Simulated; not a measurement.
CH$_{3}$ClSSn (`C[S][Sn][Cl]`), 7 atoms. The species carries charge 0 and has multiplicity 1. Correlated methods include outer-core shells of Sn, which these sets cover unevenly. Sn: def2 effective core potential. Hardware: A = 2 threads of a server CPU on a shared host; B = 2 threads of an AMD EPYC 7R13 on a shared host and a share of an NVIDIA H100 80 GB. Correlated methods freeze the cores. Open-shell runs search over several starts.

Q: How many basis functions does each run have, and how long does it take? RKS revPBE-D4/def2-TZVPP energy [A]; UKS ωB97X-V/def2-TZVPP energy of the cation [A]; RKS PBE0-D4/def2-TZVP relaxation (6 steps) [A]; UKS PBE0-D4/def2-TZVPP energy of the cation [A]; UKS B2PLYP (frozen core)/def2-TZVPP energy of the cation [A]; UKS ωB97M-V/def2-TZVPP energy of the cation [A]; UHF-MP2/def2-QZVPP energy of the cation [B]; RKS PBE0-D4/def2-QZVPP energy [B]; RHF-CCSD(T)/def2-QZVPP energy [B]; RKS ωB97M-V/def2-QZVPP energy [B]; RHF-CCSD(T)/def2-TZVPP energy [B]; UHF-CCSD(T)/def2-TZVPP energy of the cation [B]. (An estimate is asked.)

A: The calculation gave: Other jobs shared the machine, so times are rough.

```
                              level                       job  functions  wall time  peak host memory (GiB)
           RKS revPBE-D4/def2-TZVPP                energy [A]        207      4.4 s                    0.29
             RHF-CCSD(T)/def2-TZVPP                energy [B]        207        6 s                    0.79
             RHF-CCSD(T)/def2-QZVPP                energy [B]        369       12 s                    0.86
             RKS PBE0-D4/def2-QZVPP                energy [B]        369       41 s                    0.88
             RKS ωB97M-V/def2-QZVPP                energy [B]        369       51 s                    0.96
              RKS PBE0-D4/def2-TZVP  relaxation (6 steps) [A]        173       57 s                    0.51
                 UHF-MP2/def2-QZVPP  energy of the cation [B]        369       95 s                     0.9
             UHF-CCSD(T)/def2-TZVPP  energy of the cation [B]        207      110 s                    0.81
UKS B2PLYP (frozen core)/def2-TZVPP  energy of the cation [A]        207      110 s                    0.88
             UKS ωB97X-V/def2-TZVPP  energy of the cation [A]        207    2.7 min                     1.4
             UKS PBE0-D4/def2-TZVPP  energy of the cation [A]        207    3.8 min                     1.1
             UKS ωB97M-V/def2-TZVPP  energy of the cation [A]        207    3.8 min                     1.4
```
